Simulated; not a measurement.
## Nudged elastic band run: CH$_{8}$OSSi

input.yaml

```yaml
crystal:
  periodic: [false, false, false]
  atoms:
    - { symbol: Si, position_ang: [-0.60046, 1.703061, -0.048054] }
    - { symbol: H, position_ang: [0.627473, 2.532344, 0.001148] }
    - { symbol: O, position_ang: [-0.088879, 0.118029, -0.008799] }
    - { symbol: C, position_ang: [-1.031019, -0.938294, -0.044401] }
    - { symbol: H, position_ang: [-1.364833, 1.981153, -1.299333] }
    - { symbol: H, position_ang: [-1.482031, 2.007046, 1.116766] }
    - { symbol: H, position_ang: [3.219665, -1.478785, -0.621943] }
    - { symbol: S, position_ang: [2.794422, -1.52209, 0.653715] }
    - { symbol: H, position_ang: [-1.605856, -0.929017, -0.980176] }
    - { symbol: H, position_ang: [-1.729181, -0.883003, 0.801764] }
    - { symbol: H, position_ang: [-0.480002, -1.880871, 0.019683] }
    - { symbol: H, position_ang: [1.740803, -0.709575, 0.409632] }
basis:
  gaussian: { orbitals: "6-31G*" }
hamiltonian:
  xc: pbe0
neb:
  order_check: false
  images: 5
  f_tol: 0.03
  max_iterations: 60
  final_atoms:
    - { symbol: Si, position_ang: [0.1246269, 1.15235296, 0.91625109] }
    - { symbol: H, position_ang: [0.74150687, 0.18211618, -2.85671651] }
    - { symbol: O, position_ang: [-0.06614766, 0.21637175, -0.43349264] }
    - { symbol: C, position_ang: [-0.67291331, -1.05867977, -0.38077737] }
    - { symbol: H, position_ang: [0.76778904, 2.39861736, 0.45120156] }
    - { symbol: H, position_ang: [-1.19894078, 1.37944686, 1.5619655] }
    - { symbol: H, position_ang: [0.87033488, -0.00418458, -3.56682181] }
    - { symbol: S, position_ang: [1.43610101, 0.3328765, 2.40569473] }
    - { symbol: H, position_ang: [-0.78772939, -1.41896621, -1.40614206] }
    - { symbol: H, position_ang: [-1.66611264, -1.01541246, 0.08774783] }
    - { symbol: H, position_ang: [-0.04887363, -1.77213035, 0.17259757] }
    - { symbol: H, position_ang: [0.50046069, -0.39241024, 3.04849411] }
  initial_path:
    images:
      - { positions_ang: [[-0.60046, 1.703061, -0.048054], [0.627473, 2.532344, 0.001148], [-0.088879, 0.118029, -0.008799], [-1.031019, -0.938294, -0.044401], [-1.364833, 1.981153, -1.299333], [-1.482031, 2.007046, 1.116766], [3.219665, -1.478785, -0.621943], [2.794422, -1.52209, 0.653715], [-1.605856, -0.929017, -0.980176], [-1.729181, -0.883003, 0.801764], [-0.480002, -1.880871, 0.019683], [1.740803, -0.709575, 0.409632]] }
      - { positions_ang: [[-0.35564403, 1.44250742, 0.01201388], [0.87587493, 1.90484364, -0.41669131], [-0.2078129, -0.0696024, -0.17397635], [-1.24212904, -0.98556447, -0.11152601], [-0.91575252, 2.06411681, -1.02463262], [-1.13986507, 1.68089527, 1.2378555], [2.87739036, -0.80358119, -0.65745971], [2.68451564, -0.80907022, 0.7847589], [-1.83130583, -0.96090156, -1.03496139], [-1.88699828, -0.79275384, 0.72761578], [-0.8122877, -1.96307129, 0.01148084], [1.95411644, -0.70782017, 0.64552449]] }
      - { positions_ang: [[-0.11082806, 1.18195384, 0.07208176], [1.12427686, 1.27734328, -0.83453062], [-0.32674681, -0.2572338, -0.33915369], [-1.45323908, -1.03283494, -0.17865102], [-0.46667204, 2.14708063, -0.74993225], [-0.79769913, 1.35474454, 1.35894501], [2.53511573, -0.12837739, -0.69297642], [2.57460927, -0.09605043, 0.9158028], [-2.05675567, -0.99278612, -1.08974679], [-2.04481556, -0.70250469, 0.65346755], [-1.1445734, -2.04527157, 0.00327869], [2.16742989, -0.70606534, 0.88141698]] }
      - { positions_ang: [[0.13398791, 0.92140026, 0.13214964], [1.37267879, 0.64984292, -1.25236993], [-0.44568071, -0.4448652, -0.50433104], [-1.66434912, -1.08010542, -0.24577603], [-0.01759156, 2.23004444, -0.47523187], [-0.4555332, 1.02859381, 1.48003451], [2.19284109, 0.54682642, -0.72849313], [2.46470291, 0.61696935, 1.04684671], [-2.2822055, -1.02467068, -1.14453218], [-2.20263284, -0.61225553, 0.57931933], [-1.4768591, -2.12747186, -0.00492347], [2.38074333, -0.70431051, 1.11730947]] }
      - { positions_ang: [[0.13086757, 0.99838449, 0.39351679], [1.16228815, 0.49393401, -1.78715213], [-0.31916969, -0.22445288, -0.48071824], [-1.33387052, -1.07296353, -0.29077647], [0.24420198, 2.28623541, -0.16642073], [-0.70333573, 1.14554482, 1.50734484], [1.75200569, 0.36315609, -1.67460269], [2.12183561, 0.52227173, 1.49979605], [-1.7840468, -1.15610252, -1.23173547], [-2.02379277, -0.74664118, 0.41546216], [-1.00086394, -2.00902469, 0.05425021], [1.75398245, -0.60034375, 1.76103768]] }
      - { positions_ang: [[0.12774724, 1.07536873, 0.65488394], [0.95189751, 0.33802509, -2.32193432], [-0.19265868, -0.00404056, -0.45710544], [-1.00339191, -1.06582165, -0.33577692], [0.50599551, 2.34242639, 0.14239041], [-0.95113825, 1.26249584, 1.53465517], [1.31117029, 0.17948575, -2.62071225], [1.77896831, 0.42757412, 1.95274539], [-1.28588809, -1.28753436, -1.31893877], [-1.84495271, -0.88102682, 0.251605], [-0.52486879, -1.89057752, 0.11342389], [1.12722157, -0.496377, 2.4047659]] }
      - { positions_ang: [[0.1246269, 1.15235296, 0.91625109], [0.74150687, 0.18211618, -2.85671651], [-0.06614766, 0.21637175, -0.43349264], [-0.67291331, -1.05867977, -0.38077737], [0.76778904, 2.39861736, 0.45120156], [-1.19894078, 1.37944686, 1.5619655], [0.87033488, -0.00418458, -3.56682181], [1.43610101, 0.3328765, 2.40569473], [-0.78772939, -1.41896621, -1.40614206], [-1.66611264, -1.01541246, 0.08774783], [-0.04887363, -1.77213035, 0.17259757], [0.50046069, -0.39241024, 3.04849411]] }
```

Run as:

```bash
$ dft run input.yaml --threads 2 --pin off --max-ram 3072MiB --backend cpu --events-out ev --progress --plain --runs-dir out
```

Output, in part (warnings, iteration lines):

```
NEB end point (image 0): max|allowed force component| = 9.248e-3 eV/Å (the criterion of neb.relax_end_points is 1.000e-2)
NEB end point (image 6): max|allowed force component| = 1.726e-2 eV/Å (the criterion of neb.relax_end_points is 1.000e-2)
NEB iter   1: max|band force component| = 9.301e1 eV/Å  barrier→ = 21.7135 eV  barrier← = 22.1047 eV  Δτ_max = 0.2000 Å  (175 SCF iters)
NEB iter   2: max|band force component| = 3.606e1 eV/Å  barrier→ = 7.7188 eV  barrier← = 8.1100 eV  Δτ_max = 0.2000 Å  (138 SCF iters)
NEB iter   3: max|band force component| = 1.868e1 eV/Å  barrier→ = 3.4269 eV  barrier← = 3.8181 eV  Δτ_max = 0.2000 Å  (140 SCF iters)
NEB iter   4: max|band force component| = 8.522e0 eV/Å  barrier→ = 1.2219 eV  barrier← = 1.6131 eV  Δτ_max = 0.2000 Å  (140 SCF iters)
NEB iter   5: max|band force component| = 3.670e0 eV/Å  barrier→ = 0.6836 eV  barrier← = 1.0748 eV  Δτ_max = 0.2000 Å  (138 SCF iters)
NEB iter   6: max|band force component| = 2.491e0 eV/Å  barrier→ = 0.4844 eV  barrier← = 0.8756 eV  Δτ_max = 0.2000 Å  (136 SCF iters)
NEB iter   7: max|band force component| = 2.796e0 eV/Å  barrier→ = 0.4337 eV  barrier← = 0.8249 eV  Δτ_max = 0.1003 Å  (137 SCF iters)
NEB iter   8: max|band force component| = 1.564e0 eV/Å  barrier→ = 0.3377 eV  barrier← = 0.7289 eV  Δτ_max = 0.1012 Å  (139 SCF iters)
NEB iter   9: max|band force component| = 6.097e-1 eV/Å  barrier→ = 0.2948 eV  barrier← = 0.6860 eV  Δτ_max = 0.2000 Å  (138 SCF iters)
NEB iter  10: max|band force component| = 3.383e-1 eV/Å  barrier→ = 0.2556 eV  barrier← = 0.6468 eV  CI = image 2  Δτ_max = 0.2000 Å  (138 SCF iters)
NEB iter  11: max|band force component| = 3.673e-1 eV/Å  barrier→ = 0.3715 eV  barrier← = 0.7627 eV  CI = image 2  Δτ_max = 0.1990 Å  (138 SCF iters)
NEB iter  12: max|band force component| = 5.615e-1 eV/Å  barrier→ = 0.4865 eV  barrier← = 0.8777 eV  CI = image 2  Δτ_max = 0.1998 Å  (138 SCF iters)
NEB iter  13: max|band force component| = 1.298e0 eV/Å  barrier→ = 0.6373 eV  barrier← = 1.0285 eV  CI = image 2  Δτ_max = 0.1002 Å  (138 SCF iters)
NEB iter  14: max|band force component| = 8.550e-1 eV/Å  barrier→ = 0.6276 eV  barrier← = 1.0188 eV  CI = image 2  Δτ_max = 0.2000 Å  (138 SCF iters)
NEB iter  15: max|band force component| = 8.354e-1 eV/Å  barrier→ = 0.5544 eV  barrier← = 0.9456 eV  CI = image 2  Δτ_max = 0.1019 Å  (138 SCF iters)
NEB iter  16: max|band force component| = 7.586e-1 eV/Å  barrier→ = 0.5328 eV  barrier← = 0.9240 eV  CI = image 2  Δτ_max = 0.1943 Å  (133 SCF iters)
NEB iter  17: max|band force component| = 6.973e-1 eV/Å  barrier→ = 0.4441 eV  barrier← = 0.8353 eV  CI = image 2  Δτ_max = 0.1965 Å  (137 SCF iters)
NEB iter  18: max|band force component| = 5.064e-1 eV/Å  barrier→ = 0.3423 eV  barrier← = 0.7335 eV  CI = image 2  Δτ_max = 0.1974 Å  (138 SCF iters)
NEB iter  19: max|band force component| = 5.593e-1 eV/Å  barrier→ = 0.2729 eV  barrier← = 0.6641 eV  CI = image 2  Δτ_max = 0.0991 Å  (130 SCF iters)
NEB iter  20: max|band force component| = 4.051e-1 eV/Å  barrier→ = 0.2532 eV  barrier← = 0.6444 eV  CI = image 2  Δτ_max = 0.1969 Å  (143 SCF iters)
NEB iter  21: max|band force component| = 5.374e-1 eV/Å  barrier→ = 0.2214 eV  barrier← = 0.6126 eV  CI = image 2  Δτ_max = 0.0988 Å  (139 SCF iters)
NEB iter  22: max|band force component| = 4.370e-1 eV/Å  barrier→ = 0.2287 eV  barrier← = 0.6199 eV  CI = image 2  Δτ_max = 0.1975 Å  (135 SCF iters)
NEB iter  23: max|band force component| = 6.111e-1 eV/Å  barrier→ = 0.2523 eV  barrier← = 0.6434 eV  CI = image 3  Δτ_max = 0.2000 Å  (134 SCF iters)
NEB iter  24: max|band force component| = 1.096e0 eV/Å  barrier→ = 0.4199 eV  barrier← = 0.8111 eV  CI = image 3  Δτ_max = 0.1000 Å  (133 SCF iters)
NEB iter  25: max|band force component| = 1.006e0 eV/Å  barrier→ = 0.4177 eV  barrier← = 0.8089 eV  CI = image 3  Δτ_max = 0.1989 Å  (128 SCF iters)
NEB iter  26: max|band force component| = 8.982e-1 eV/Å  barrier→ = 0.4382 eV  barrier← = 0.8294 eV  CI = image 3  Δτ_max = 0.1988 Å  (126 SCF iters)
NEB iter  27: max|band force component| = 1.092e0 eV/Å  barrier→ = 0.5128 eV  barrier← = 0.9040 eV  CI = image 3  Δτ_max = 0.2000 Å  (129 SCF iters)
NEB iter  28: max|band force component| = 1.128e0 eV/Å  barrier→ = 0.3949 eV  barrier← = 0.7861 eV  CI = image 3  Δτ_max = 0.1982 Å  (133 SCF iters)
NEB iter  29: max|band force component| = 1.034e0 eV/Å  barrier→ = 0.4286 eV  barrier← = 0.8197 eV  CI = image 3  Δτ_max = 0.2000 Å  (134 SCF iters)
NEB iter  30: max|band force component| = 1.147e0 eV/Å  barrier→ = 0.2488 eV  barrier← = 0.6400 eV  CI = image 2  Δτ_max = 0.2000 Å  (139 SCF iters)
NEB iter  31: max|band force component| = 1.321e0 eV/Å  barrier→ = 0.4587 eV  barrier← = 0.8499 eV  CI = image 3  Δτ_max = 0.1990 Å  (133 SCF iters)
NEB iter  32: max|band force component| = 1.344e0 eV/Å  barrier→ = 0.1944 eV  barrier← = 0.5856 eV  CI = image 2  Δτ_max = 0.2000 Å  (132 SCF iters)
NEB iter  33: max|band force component| = 1.540e0 eV/Å  barrier→ = 0.5697 eV  barrier← = 0.9609 eV  CI = image 3  Δτ_max = 0.1970 Å  (140 SCF iters)
NEB iter  34: max|band force component| = 1.276e0 eV/Å  barrier→ = 0.4562 eV  barrier← = 0.8474 eV  CI = image 3  Δτ_max = 0.1987 Å  (132 SCF iters)
NEB iter  35: max|band force component| = 1.417e0 eV/Å  barrier→ = 0.3885 eV  barrier← = 0.7797 eV  CI = image 3  Δτ_max = 0.1001 Å  (128 SCF iters)
NEB iter  36: max|band force component| = 8.943e-1 eV/Å  barrier→ = 0.3293 eV  barrier← = 0.7205 eV  CI = image 3  Δτ_max = 0.1999 Å  (136 SCF iters)
NEB iter  37: max|band force component| = 1.814e0 eV/Å  barrier→ = 0.2032 eV  barrier← = 0.5944 eV  CI = image 2  Δτ_max = 0.2000 Å  (139 SCF iters)
NEB iter  38: max|band force component| = 1.211e0 eV/Å  barrier→ = 0.3609 eV  barrier← = 0.7521 eV  CI = image 3  Δτ_max = 0.1948 Å  (133 SCF iters)
NEB iter  39: max|band force component| = 1.018e0 eV/Å  barrier→ = 0.4271 eV  barrier← = 0.8183 eV  CI = image 3  Δτ_max = 0.1990 Å  (142 SCF iters)
NEB iter  40: max|band force component| = 8.348e-1 eV/Å  barrier→ = 0.2202 eV  barrier← = 0.6114 eV  CI = image 3  Δτ_max = 0.2000 Å  (133 SCF iters)
NEB iter  41: max|band force component| = 9.349e-1 eV/Å  barrier→ = 0.2858 eV  barrier← = 0.6770 eV  CI = image 3  Δτ_max = 0.1996 Å  (142 SCF iters)
NEB iter  42: max|band force component| = 1.938e0 eV/Å  barrier→ = 0.2330 eV  barrier← = 0.6242 eV  CI = image 2  Δτ_max = 0.1021 Å  (133 SCF iters)
NEB iter  43: max|band force component| = 1.839e0 eV/Å  barrier→ = 0.2217 eV  barrier← = 0.6129 eV  CI = image 2  Δτ_max = 0.2000 Å  (135 SCF iters)
NEB iter  44: max|band force component| = 1.627e0 eV/Å  barrier→ = 0.4186 eV  barrier← = 0.8098 eV  CI = image 3  Δτ_max = 0.2000 Å  (143 SCF iters)
NEB iter  45: max|band force component| = 1.020e0 eV/Å  barrier→ = 0.3062 eV  barrier← = 0.6974 eV  CI = image 3  Δτ_max = 0.1967 Å  (135 SCF iters)
NEB iter  46: max|band force component| = 7.723e-1 eV/Å  barrier→ = 0.2813 eV  barrier← = 0.6725 eV  CI = image 3  Δτ_max = 0.1957 Å  (136 SCF iters)
NEB iter  47: max|band force component| = 7.427e-1 eV/Å  barrier→ = 0.2436 eV  barrier← = 0.6348 eV  CI = image 3  Δτ_max = 0.1999 Å  (130 SCF iters)
NEB iter  48: max|band force component| = 7.928e-1 eV/Å  barrier→ = 0.3141 eV  barrier← = 0.7053 eV  CI = image 3  Δτ_max = 0.1980 Å  (135 SCF iters)
NEB iter  49: max|band force component| = 2.283e0 eV/Å  barrier→ = 0.1975 eV  barrier← = 0.5887 eV  CI = image 2  Δτ_max = 0.2000 Å  (145 SCF iters)
NEB iter  50: max|band force component| = 8.581e-1 eV/Å  barrier→ = 0.3499 eV  barrier← = 0.7411 eV  CI = image 3  Δτ_max = 0.1987 Å  (143 SCF iters)
NEB iter  51: max|band force component| = 7.271e-1 eV/Å  barrier→ = 0.2601 eV  barrier← = 0.6513 eV  CI = image 3  Δτ_max = 0.2000 Å  (131 SCF iters)
NEB iter  52: max|band force component| = 2.637e0 eV/Å  barrier→ = 0.1953 eV  barrier← = 0.5865 eV  CI = image 2  Δτ_max = 0.2000 Å  (136 SCF iters)
NEB iter  53: max|band force component| = 1.018e0 eV/Å  barrier→ = 0.4215 eV  barrier← = 0.8127 eV  CI = image 3  Δτ_max = 0.2000 Å  (141 SCF iters)
NEB iter  54: max|band force component| = 2.928e0 eV/Å  barrier→ = 0.1900 eV  barrier← = 0.5812 eV  CI = image 2  Δτ_max = 0.2000 Å  (148 SCF iters)
NEB iter  55: max|band force component| = 1.340e0 eV/Å  barrier→ = 0.4603 eV  barrier← = 0.8515 eV  CI = image 3  Δτ_max = 0.1994 Å  (140 SCF iters)
NEB iter  56: max|band force component| = 1.177e0 eV/Å  barrier→ = 0.3636 eV  barrier← = 0.7548 eV  CI = image 3  Δτ_max = 0.1993 Å  (145 SCF iters)
NEB iter  57: max|band force component| = 1.065e0 eV/Å  barrier→ = 0.2887 eV  barrier← = 0.6799 eV  CI = image 3  Δτ_max = 0.1992 Å  (140 SCF iters)
NEB iter  58: max|band force component| = 9.211e-1 eV/Å  barrier→ = 0.2001 eV  barrier← = 0.5913 eV  CI = image 3  Δτ_max = 0.1992 Å  (141 SCF iters)
NEB iter  59: max|band force component| = 3.001e0 eV/Å  barrier→ = 0.1869 eV  barrier← = 0.5781 eV  CI = image 2  Δτ_max = 0.2000 Å  (145 SCF iters)
NEB iter  60: max|band force component| = 1.073e0 eV/Å  barrier→ = 0.3456 eV  barrier← = 0.7368 eV  CI = image 3  Δτ_max = 0.1990 Å  (141 SCF iters)
Error: NEB band did not converge after 60 iterations: max|band force component| = 1.07e0 eV/Å (threshold 3.0e-2); raise `neb.max_iterations` in a new run, which can start from the last band evaluated (`neb.initial_path`, with `crystal.atoms` and `neb.final_atoms` set to its first and last images), …
```

It did not converge within its limit. The band didn't meet its force threshold, so its energies are provisional: the largest band force was still 1.07 eV/Å, and over the last iterations the top moved between 0.19 and 0.35 eV. Neighbouring images lie up to 4.1 Å apart, so the band is torn or far too coarse. The orbitals stay closed-shell, which can raise the energy where a bond breaks towards radicals; this wasn't checked here.

Final band (atoms are numbered from 1 in the order of the input):

```csv
image,path coordinate (Å),energy (eV),Si1–H2 (Å),H7–S8 (Å),Si1–S8 (Å)
0,0.00,0.00,1.48,1.35,4.73
1,4.15,0.11,1.48,1.34,4.09
2,8.29,0.19,1.49,1.34,4.08
3,12.26,0.35,3.76,2.26,2.26
4,15.32,-0.33,4.75,3.10,2.15
5,18.38,-0.37,3.65,4.15,2.15
6,21.44,-0.39,3.94,6.01,2.15
```

The run took 11 min on 2 threads of Arm Neoverse V1, with other jobs on the host, peak memory 0.19 GiB.
